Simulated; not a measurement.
Task: Charge is removed step by step from the 7s up level of the actinium ion Ac2+, starting from [Rn] 7s(up 1, down 0). Method: scalar-relativistic Kohn-Sham, PBE, spin-polarised, spherical densities, finite nucleus; Fermi nuclear charge, rms radius 5.6697 fm; computed with a radial shooting solver on a logarithmic mesh with Libxc functionals. At the starting occupation the eigenvalue is -14.990 eV. Estimate the energy to remove one whole electron from this level, the eigenvalue at the end, and how far E(n) bends from a straight line.

Result: Delta-SCF 17.696 eV; final eigenvalue -20.382 eV; the deviation from the straight line is -0.687 eV at 0.5 electron removed, the largest on the grid computed. Slater's transition state (half an electron removed) gives 17.680 eV. Integrating minus the eigenvalue over the occupation (Janak's theorem) gives 17.695 eV. In this scalar-relativistic scheme the density is built from large components alone, so the theorem holds only approximately. The mean slope of the eigenvalue, de/dn, is 5.39 eV per electron. Ionisation energy of Ac2+ in the NIST Atomic Spectra Database: 17.44 eV (semi-empirical).

Beside tabulated values, note that scalar-relativistic runs lack spin-orbit coupling.

Cost: 5 timed runs behind this took 0.3 to 0.31 s of wall time each (median 0.3 s), on one thread (processor not recorded).
